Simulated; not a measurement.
Problem. Coulomb parameter of the 5d shell of the mercury ion Hg+ in the model configuration [Xe] 4f14 5d8.5 6s1 6p1.5, as a second difference U = [E(n + 1) + E(n - 1) - 2 E(n)] / (1)^2 with all orbitals relaxed. "Bare": the charge of the atom changes with n. "Screened": the 6p shell takes up the change at fixed total charge, which measures U(5d,5d) + U(6p,6p) - 2 U(5d,6p). Method: Dirac Kohn-Sham, LDA (Slater exchange, Perdew-Wang correlation), spin-unpolarised, spherical densities, finite nucleus; open shells are shared between the two j in proportion to 2j + 1; Fermi nuclear charge, rms radius 5.4648 fm; computed with a radial shooting solver on a logarithmic mesh with Libxc functionals. Estimate both.

Solution. U(bare) = 12.162 eV, U(screened by 6p) = 2.782 eV, against the Slater integral F0(5d,5d) = 17.271 eV with frozen orbitals.

Time and hardware: 5 timed runs behind this took 0.16 to 0.17 s of wall time each (median 0.17 s), on one thread (processor not recorded).
